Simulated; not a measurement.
Values are calculated unless marked as measured or tabulated.
Species: F4+. Configuration: [He] 2s2 2p1. Level of theory: scalar-relativistic Kohn-Sham, r2SCAN, spin-unpolarised, spherical densities, finite nucleus; meta-GGA in the generalised Kohn-Sham scheme; Fermi nuclear charge, rms radius 2.8976 fm (a radial shooting solver on a logarithmic mesh with Libxc functionals).

Unscreened Slater integrals over Kohn-Sham orbitals (eV).

\begin{tabular}{lr}
integral & value \\ \hline
F0(2p,2p) & 31.920 \\
F2(2p,2p) & 15.047 \\
F0(2p,2s) & 30.360 \\
G1(2p,2s) & 18.235 \\
F0(2p,1s) & 44.066 \\
G1(2p,1s) & 6.1850 \\
F0(2s,2s) & 29.322 \\
F0(2s,1s) & 41.086 \\
G0(2s,1s) & 3.5086 \\
F0(1s,1s) & 146.11 \\
\end{tabular}

Derived for the open shells (J is the average intra-shell exchange parameter used in DFT+U). 2p: J = F2/5 = 3.009 eV.

The run behind this took 0.05 s (wall time) on one thread (processor not recorded).
